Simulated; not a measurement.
`Cl[SiH](Cl)I`. Total charge 0; spin multiplicity 1. I takes the def2 core potential.

```xyz
5

Cl   -0.265    0.930   -1.783
Si    0.132    0.062    0.013
Cl    0.861   -1.812   -0.295
I    -1.879   -0.038    1.351
H     1.151    0.860    0.714
```

(1) List the harmonic frequencies (cm⁻¹, unscaled) at PBE0-D4/def2-TZVP. (Estimate.)

(2) Is this a minimum?

(3) Give the ideal-gas thermochemistry at 298.15 K and 1 bar (rigid rotor, harmonic oscillator; point group Cs, symmetry number 1).

Answers

(1) The calculation gave: 125, 140, 214, 366, 541, 596, 766, 786, 2286.

(2) Yes, all 9 modes are real.

(3) Zero-point energy 34.8 kJ/mol; H(298) − E = 52.0 kJ/mol; entropy 344.2 J/(mol·K), of which translation 176.5, rotation 124.2, vibration 43.5; G(298) − E = -50.6 kJ/mol.

Wall-clock times of runs on this molecule (5 atoms): PBE0-D4/def2-TZVP relaxation, 30 s; PBE0-D4/def2-TZVP vibrational analysis, 73 s. They ran on 2 threads (processor not recorded). The program was a development build.
